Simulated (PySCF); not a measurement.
Several structures and their simulated spectra, in scrambled order.

A. SMILES CO[C@@H]1C[C@H](F)C[C@@H]2O[C@@H]21
B. `C=C=C(C=C)CO`
C. SMILES C(C(=C)[SiH2]C([SiH3])[SiH3])(=O)O

Spectrum 1. 1H NMR (400 MHz, computed): δ 4.54 (m, 1H), 3.73 (s, 3H), 3.46 (m, 1H), 3.08 (m, 1H), 2.81 (m, 1H), 2.20 (m, 1H), 2.07 (m, 1H), 1.95 (m, 1H), 1.90 (m, 1H). 13C{1H} NMR (computed): δ 91.3 (CH), 81.8 (CH), 58.6 (CH3), 48.9 (CH), 47.6 (CH), 36.3 (CH2), 35.6 (CH2).

Spectrum 2. 1H NMR (400 MHz, computed): δ 7.38 (br s, 1H), 6.78 (br s, 1H), 6.24 (br s, 1H), 4.71 (d, 2H), 4.04 (d, 6H), -0.87 (m, 1H). 13C{1H} NMR (computed): δ 175.8 (C), 152.8 (CH2), 144.0 (C), -20.1 (CH).

Spectrum 3. 1H NMR (400 MHz, computed): δ 6.60 (m, 1H), 5.38 (s, 2H), 5.28 (m, 1H), 5.12 (m, 1H), 4.51 (s, 2H), 0.45 (br s, 1H). 13C{1H} NMR (computed): δ 222.2 (C), 140.7 (CH), 117.5 (CH2), 114.3 (C), 84.5 (CH2), 62.9 (CH2).

No relativistic terms, one computed conformer, fast rotation and ring inversion assumed for equivalent nuclei, gas phase. NMR shieldings at PBE0/pcSseg-1/GIAO; coordinates at the GFN2-xTB level; PySCF.

Scale: 1H and 13C vs TMS (reference shieldings calculated alike). Splittings of carbon signals by F and P are missing where no couplings were computed. Where no couplings were computed, multiplicities follow the n + 1 count of equivalent neighbours, and m marks all less simple cases (inequivalent or close neighbours, rings, F or P nearby). Acid and N–H amide carbonyl carbons lie up to 10 ppm further downfield in solution (hydrogen bonding). Shifts are as computed. Against solution values, carbons near 30 ppm lie about +3 ppm off and those near 130 ppm about +5 ppm. Of 1211 compounds with measured shifts, 218 miss one by over three times the rms of a fit or turn the order of signals round; such compounds aren't used in these exercises. OH and NH positions are gas-phase values without hydrogen bonding to other molecules.

**Question.** Match each spectrum to its structure.

**Answer.** 1–A, 2–C, 3–B.

- Spectrum 1 (A): 7 13C signals; δC 91.3 is an sp3 CH bonded to F; δC 81.8 is an sp3 CH bonded to O.
- Spectrum 2 (C): 4 13C signals; δC 175.8 is a carboxylic acid carbon; δC 152.8 is a β carbon of a C=C–C=O unit.
- Spectrum 3 (B): 6 13C signals; δC 222.2 is a central carbon of an allene; δC 140.7 is an alkene CH.

Cost: 3 timed runs behind this (PBE0/pcSseg-1 NMR shielding; inputs of 15 to 21 atoms) took 14 s to 1.7 min of wall time each, on one thread of Arm Neoverse V1 or Arm Neoverse V2 (where recorded). Some hosts were shared with other jobs, which can slow a run.
